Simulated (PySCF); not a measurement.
**Telling isomers of C$_{3}$H$_{10}$N$_{2}$O$_{2}$Si$_{2}$ apart by NMR**

Non-relativistic, no solvent model, single conformer, equivalent nuclei averaged. Shieldings: GIAO PBE0/pcSseg-1; geometry: GFN2-xTB; PySCF 2.14.0 with density-fitted response routines.

Chemical shifts δ = σref − σ; $^{1}$H (σ = 31.72 ppm) and $^{13}$C (σ = 186.93 ppm) vs TMS, all at this level. Where no couplings were computed, multiplicities follow the n + 1 count of equivalent neighbours, and m marks all less simple cases (inequivalent or close neighbours, rings, F or P nearby). Acid and N–H amide carbonyl carbons lie up to 10 ppm further downfield in solution (hydrogen bonding). Shifts are as computed. Against solution values, carbons near 30 ppm lie about +3 ppm off and those near 130 ppm about +5 ppm. Of 1211 compounds with measured shifts, 218 miss one by over three times the rms of a fit or turn the order of signals round; such compounds aren't used in these exercises. OH and NH positions are gas-phase values without hydrogen bonding to other molecules.

(1) Tabulate the signals of `C=N[SiH2][Si@H](OC)C(N)=O`, `N[Si@@H]1CO[C@@H](C=O)[SiH2]N1` and their relative energies.

(2) What is the quickest way to tell C=N[SiH2][Si@H](OC)C(N)=O from N[Si@@H]1CO[C@@H](C=O)[SiH2]N1?

Answers

(1) 
```tsv
SMILES	carbon types	δC	δH	E rel. (kcal/mol)
C=N[SiH2][Si@H](OC)C(N)=O	1×C 1×CH2 1×CH3	184.2, 173.2, 54.2	8.76 (m, 1H), 8.64 (m, 1H), 5.79 (br s, 2H), 5.48 (m, 1H), 5.22 (m, 1H), 5.05 (m, 1H), 4.02 (s, 3H)	17.4
N[Si@@H]1CO[C@@H](C=O)[SiH2]N1	2×CH 1×CH2	209.8, 86.8, 63.3	10.18 (d, 1H), 5.07 (m, 1H), 4.90 (m, 1H), 4.78 (m, 1H), 4.19 (m, 1H), 4.07 (m, 1H), 3.32 (m, 1H), 0.71 (br s, 2H), -0.07 (br s, 1H)	0.0
```

Energies are electronic energies at PBE0/pcSseg-1 on these geometries, without zero-point or thermal terms, each for the one conformer computed, which needn't be the lowest.

(2) Both give the same number of carbon signals, but DEPT or the intensities differ. The first has a carbonyl carbon (C) at 184.2 ppm, the second an aldehyde carbonyl carbon (CH) at 209.8 ppm. In the proton spectra the most deshielded non-exchanging signals are 8.76 (m, 1H) and 10.18 (d, 1H).

Cost: of two timed runs behind this (PBE0/pcSseg-1 NMR shielding; inputs of 19 atoms), the shorter needed 68 s of wall time and the longer 98 s, on one thread of Arm Neoverse N1 or Arm Neoverse V1. The hosts were shared with other jobs.
